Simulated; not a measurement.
Bond length: PBE against B3LYP (VWN5) for 8 species with Si–H bonds (Å; each level at its own relaxed geometries; where no basis is named, def2-TZVP; DFT functionals carry a dispersion term only where D3 is named).

```csv
species,quantity,PBE,B3LYP (VWN5),PBE − B3LYP (VWN5)
"CH8OSi2 (SMILES CO[SiH2][SiH3]), singlet",mean Si–H bond,1.500,1.487,+0.013
"F2H2Si3, F[Si]1(F)[SiH]=[SiH]1 (C2v), singlet",mean Si–H bond,1.506,1.490,+0.017
"CH7ClSi2 (SMILES C[SiH2][SiH2]Cl), singlet",mean Si–H bond,1.498,1.485,+0.014
"C2H6Cl2Si (SMILES C[Si@H](Cl)CCl), singlet",mean Si–H bond,1.491,1.477,+0.014
"CH6Si2, C1[SiH2][SiH2]1 (C2v), singlet",mean Si–H bond,1.491,1.478,+0.013
"Cl2H2O2Si2 (SMILES Cl[Si]1(Cl)O[SiH2]O1), singlet",mean Si–H bond,1.488,1.473,+0.015
"CH9NSi2 (SMILES [SiH3]CN[SiH3]), singlet",mean Si–H bond,1.498,1.485,+0.013
"C5H10Si, C[SiH]1CC=CC1 (Cs), singlet",mean Si–H bond,1.501,1.488,+0.013
```

Over these rows PBE lies above B3LYP (VWN5) in 8 and below it in 0. Mean signed difference +0.014 Å (median +0.013), mean absolute 0.014 Å. Range: +0.013 (CH8OSi2 (SMILES CO[SiH2][SiH3]), singlet) to +0.017 (F2H2Si3, F[Si]1(F)[SiH]=[SiH]1 (C2v), singlet); nearest: CH8OSi2 (SMILES CO[SiH2][SiH3]), singlet; CH6Si2, C1[SiH2][SiH2]1 (C2v), singlet; CH9NSi2 (SMILES [SiH3]CN[SiH3]), singlet; C5H10Si, C[SiH]1CC=CC1 (Cs), singlet.

B3LYP (VWN5) is itself an approximate functional, so these are differences between two approximations. How the rows were picked: each rests on the lowest structure that B3LYP (VWN5) found for a species, here main-group singlets alone whose bonds of this kind lie within 0.06 Å of each other, and only if it has the bonds drawn (isomer and cluster sets apart). 41 such values of this class stand on points that pass the checks (modes over 15 cm⁻¹, clear bonding, no singlet with degenerate open orbitals and, where defined, T1 under 0.022 for singlets or 0.03 for open shells and <S²> within 0.1 of the pure value); species with a large T1 in CCSD(T) are not taken. For 39 of them PBE reaches like points (same bonds, angles within 12°, torsions within 30°, angle sums at three-coordinate atoms within 8°) that pass too; the other 2 are left out, so the spread may be understated. These 8, one a species, are a random draw from those not tabulated elsewhere. Differences are taken before rounding.
